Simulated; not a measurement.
Zn4+, 26 electrons, occupied as [Ar] 3d8. All-electron calculation, Dirac Kohn-Sham, exchange-only LDA, spin-unpolarised, spherical densities, finite nucleus; open shells fill j = l - 1/2 first; Fermi nuclear charge, rms radius 3.9283 fm. Program: a radial shooting solver on a logarithmic mesh with Libxc functionals.

Normalised radial functions P(r) = r R(r) (large component), r in bohr:

r           3s1/2   3d5/2
0.001676   0.0678  0.0000
0.002384   0.0935  0.0000
0.003417   0.1286  0.0000
0.004858   0.1732  0.0000
0.006908   0.2288  0.0001
0.009901   0.2948  0.0003
0.01408    0.3608  0.0008
0.02002    0.4113  0.0022
0.02869    0.4148  0.0060
0.0408     0.3265  0.0154
0.05801    0.1057  0.0377
0.08315   -0.2523  0.0889
0.1182    -0.6119  0.1903
0.1681    -0.7212  0.3685
0.241     -0.3059  0.6350
0.3426     0.5397  0.9209
0.4872     1.2526  1.1028
0.6983     1.2726  1.0595
0.9929     0.7448  0.8059
1.412      0.2475  0.4680
2.024      0.0383  0.1826
2.877      0.0023  0.0418

3s1/2: eigenvalue -192.12 eV, 2 radial nodes at r = 0.0653, 0.277 bohr, <r> = 0.674 bohr, 90 % of the charge inside 1.01 bohr. 3d5/2: eigenvalue -71.555 eV, 0 radial nodes, <r> = 0.777 bohr, 90 % of the charge inside 1.30 bohr.

Time and hardware: the calculation behind this took 0.16 s (wall time) on one thread (processor not recorded).
